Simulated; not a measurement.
Values are calculated unless marked as measured or tabulated.
The scandium ion Sc+, configuration [Ne] 3s2 3p5.75 3d1.25 4s1 (fractional occupations, a model configuration). Level of theory: scalar-relativistic Kohn-Sham, BLYP, spin-polarised, spherical densities, finite nucleus; open shells are filled with parallel spins first; Fermi nuclear charge, rms radius 3.5459 fm (a radial shooting solver on a logarithmic mesh with Libxc functionals).

Local quantities along the radius. ELF = 1/(1 + alpha^2) is the electron localisation function; alpha = (tau - tau_W)/tau_unif compares the Pauli kinetic energy density with that of the uniform gas (summed over spins); 4 pi r^2 rho is in e/bohr; r v_xc is r times the local exchange-correlation potential of spin up (hartree bohr). tau is taken from the large components.

| r (bohr) | ELF | alpha | 4 pi r^2 rho | r v_xc |
|---|---|---|---|---|
| 0.006262 | 1.000 | 0.01603 | 2.475 | -0.1459 |
| 0.00822 | 1.000 | 0.01781 | 3.902 | -0.1748 |
| 0.01079 | 1.000 | 0.02055 | 5.996 | -0.2103 |
| 0.01416 | 0.999 | 0.02490 | 8.911 | -0.2528 |
| 0.01859 | 0.999 | 0.03215 | 12.68 | -0.3020 |
| 0.0244 | 0.998 | 0.04504 | 17.04 | -0.3563 |
| 0.03228 | 0.995 | 0.07113 | 21.39 | -0.4139 |
| 0.04237 | 0.984 | 0.1267 | 24.28 | -0.4654 |
| 0.05562 | 0.936 | 0.2622 | 24.64 | -0.5050 |
| 0.07301 | 0.729 | 0.6102 | 22.33 | -0.5272 |
| 0.09583 | 0.367 | 1.313 | 19.20 | -0.5371 |
| 0.1258 | 0.266 | 1.661 | 18.50 | -0.5616 |
| 0.1651 | 0.484 | 1.033 | 21.79 | -0.6727 |
| 0.2184 | 0.770 | 0.5473 | 25.92 | -0.8063 |
| 0.2867 | 0.850 | 0.4208 | 24.62 | -0.8630 |
| 0.3764 | 0.726 | 0.6144 | 16.84 | -0.8215 |
| 0.494 | 0.206 | 1.962 | 8.981 | -0.7237 |
| 0.6484 | 0.185 | 2.096 | 7.066 | -0.7128 |
| 0.8511 | 0.721 | 0.6227 | 8.709 | -0.9438 |
| 1.126 | 0.837 | 0.4405 | 7.951 | -0.9913 |
| 1.478 | 0.679 | 0.6881 | 4.588 | -0.9012 |
| 1.94 | 0.280 | 1.602 | 1.889 | -0.7643 |
| 2.547 | 0.220 | 1.883 | 0.8345 | -0.6979 |
| 3.343 | 0.552 | 0.9008 | 0.4667 | -0.6494 |
| 4.388 | 0.735 | 0.5999 | 0.1972 | -0.5171 |
| 5.805 | 0.602 | 0.8138 | 0.04193 | -0.3660 |
| 7.62 | 0.173 | 2.189 | 0.004037 | -0.2496 |
| 10 | 0.006 | 12.53 | 0.0001368 | -0.1605 |

On this mesh the ELF has minima near r = 0.13, 0.57, 2.2 bohr, which separate the shells, and maxima near 0.29 (0.85), 1.1 (0.84), 4.4 (0.74).

Cost: the calculation behind this took 0.27 s (wall time) on one thread (processor not recorded).
